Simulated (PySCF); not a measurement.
Removing the step error of a finite difference

System: C3H8Cl2GaN (SMILES CC(C)[NH][Ga]([Cl])[Cl]), singlet, geometry from GFN2-xTB (such geometries of metal compounds can be far from the true shape), atoms displaced at random by about 0.03 Å a coordinate. Level: PBE0/STO-3G, gradient in PySCF. Sums are taken with unrounded values, so a last digit can differ.

Central differences of the energy along z of atom 12 gave a gradient component of 0.029223 Eh/bohr at step 0.05 and 0.027250 Eh/bohr at step 0.2 (atomic units).

Question: Extrapolate to zero step.

Answer: The leading error of a symmetric difference goes as h², so A(h) = A0 + c h². Then c = (0.027250 - (0.029223))/(0.2² - 0.05²) = -0.0526 (atomic units) and A0 = 0.029223 - c × 0.05² = 0.029355 Eh/bohr. The analytic value from the same program and level (with grid response) is 0.029356 Eh/bohr: the smaller step missed it by -0.000133, the extrapolation by -0.000001.
